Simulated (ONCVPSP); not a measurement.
# Logarithmic derivatives: K, ONCV

| Quantity | Value |
| --- | --- |
| Element | K |
| Generator | ONCVPSP 4.0.1 |
| Type | optimised norm-conserving Vanderbilt (ONCV) |
| Functional | LDA (Perdew-Wang 92) |
| Relativity | fully relativistic |
| Frozen core | [Ar] |
| Valence charge | 1 |
| Reference configuration | 4s1 |
| Partial waves | 4s: rc 4.00 bohr, ncon 4, nbas 9, qcut 2.1 1/bohr, 2 projectors, debl 3.6 Ha; p scattering state at 0.46 Ha: rc 4.00 bohr, ncon 5, nbas 8, qcut 2.5 1/bohr, 1 projector; d scattering state at 0.08 Ha: rc 3.45 bohr, ncon 5, nbas 9, qcut 3.2 1/bohr, 1 projector |
| Local potential | polynomial inside 3.40 bohr (lpopt 5, dvloc0 1 Ha) |
| Core correction | Teter function, fcfact 5.25, rcfact 1.6 |

Open shells are filled in proportion to 2j + 1.

In the p channel the program set the typed energies aside and used 0.050 Ha (j = l + 1/2; the other j can differ).

The phase is arctan(r·R′/R) of the radial function R(r), unwrapped; energies in Ha, scanned from -2 to 5 Ha. A pole is an energy at which the radial function vanishes at the test radius. The pseudo phase is shifted by a multiple of π to meet the all-electron one at the reference energy, and phase errors are pseudo minus all-electron; the curves can meet again beyond the range given. Levels narrower than the energy grid can be missing from the lists of poles. n/a: not evaluated, since a narrow level or a reset projector energy made the automatic matching unsafe.

| channel | radius (bohr) | reference energy (Ha) | poles, all-electron | poles, pseudo | unbroken range about the reference energy with phases within 0.05 rad | phase error 1 Ha above the reference energy (rad) |
| --- | --- | --- | --- | --- | --- | --- |
| s | 4.06 | -0.09 | 0.32, 1.99, 4.45 | 0.45, 2.93, 4.02 | -1.3 to 0.3 | +0.856 |
| p3/2 | 4.06 | 0.05 | 0.57, 2.27, 4.69 | 0.52, 1.83, 3.52 | n/a | n/a |
| p1/2 | 4.06 | 0.05 | -0.69, 0.57, 2.26, 4.68 | 0.51, 1.82, 3.52 | -0.6 to 0.6 | -1.643 |
| d5/2 | 3.49 | 0.08 | 0.22, 1.46, 3.66 | 0.24, 2.60 | 0.0 to 0.3 | +0.547 |
| d3/2 | 3.49 | 0.08 | 0.22, 1.46, 3.65 | 0.26, 2.65 | below 0.2 | +0.715 |

Note: no bound ghost flagged; GHOST(+) flagged for s at 78.1 eV, s at 114.1 eV.

Phases in the s channel:

```csv
E (Ha),all-electron,pseudo
-1.98,1.421,1.426
-1.62,1.400,1.407
-1.26,1.383,1.378
-0.90,1.314,1.325
-0.54,1.165,1.187
-0.18,-0.040,-0.020
0.18,-1.463,-1.433
0.54,-1.705,-1.599
0.90,-2.457,-1.685
1.26,-4.449,-1.783
1.62,-4.634,-1.999
1.98,-4.710,-3.189
2.34,-4.778,-4.364
2.70,-4.904,-4.595
3.06,-6.359,-4.866
3.42,-7.663,-7.661
3.78,-7.776,-7.777
4.14,-7.824,-10.542
4.50,-7.859,-10.948
4.86,-7.893,-10.980
```

Cost: the ONCVPSP run behind this took 3 s on one thread (processor not recorded).
